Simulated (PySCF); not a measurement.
A side-by-side comparison of computed properties.

First species: C3H5FS.
SMILES with atom numbers: `[F:1][C@@H:2]1[CH2:3][C@H:4]1[SH:5]` (hydrogens: H6 on C2; H7, H8 on C3; H9 on C4; H10 on S5)

Second species: C4H9ClO2Si2.
SMILES: `[SiH3]OCOC1=C([SiH2]Cl)C1`

Levels: PBE0/pcSseg-1 for dipole moment, HOMO energy, LUMO energy and HOMO–LUMO gap; GFN2-xTB for rotational constant A and rotational constant C. Geometries: GFN2-xTB. Each structure is a single optimised conformer of the isolated species, non-relativistic unless stated. Electronic properties by PySCF.

The conformers computed, where there is a choice (atom-mapped SMILES and torsion angles):
- `[F:1][C@@H:2]1[CH2:3][C@H:4]1[SH:5]`: H–S5–C4–C3 146°
- `[SiH3:1][O:2][CH2:3][O:4][C:5]1=[C:6]([SiH2:7][Cl:8])[CH2:9]1`: Si1–O2–C3–O4 41°, O2–C3–O4–C5 68°, C3–O4–C5–C6 3°, C5–C6–Si7–Cl8 97°

Values for the first species:

```
Dipole moment         : 0.17 D
HOMO energy           : -7.02 eV
LUMO energy           : 0.50 eV
HOMO–LUMO gap         : 7.52 eV
Rotational constant A : 10.280 GHz
Rotational constant C : 1.990 GHz
```

**Question.** Estimate the same properties for the second species, and the change in each.

**Answer.** 
| property | first | second | second less first |
| --- | --- | --- | --- |
| dipole moment | 0.17 D | 2.34 D | +2.17 D |
| HOMO energy | -7.02 eV | -7.01 eV | +0.01 eV |
| LUMO energy | 0.50 eV | -0.60 eV | -1.10 eV |
| HOMO–LUMO gap | 7.52 eV | 6.41 eV | -1.11 eV |
| rotational constant A | 10.280 GHz | 1.647 GHz | -8.633 GHz |
| rotational constant C | 1.990 GHz | 0.449 GHz | -1.541 GHz |

On the first: The dipole matches unit charges of opposite sign 0.03 Å apart (1 e·Å = 4.8032 D). A dipole of 0.17 D is allowed in C1, and pure rotational transitions are dipole-allowed.

On the second: In atomic units the dipole is 0.92 e·bohr (1 au = 2.5417 D).

Time and hardware: of two timed runs behind this (PBE0/pcSseg-1 NMR shielding; inputs of 10 to 18 atoms), the shorter took 8.8 s of wall time and the longer 53 s, on one thread of Arm Neoverse V1. The hosts were shared with other jobs, which can slow a run.
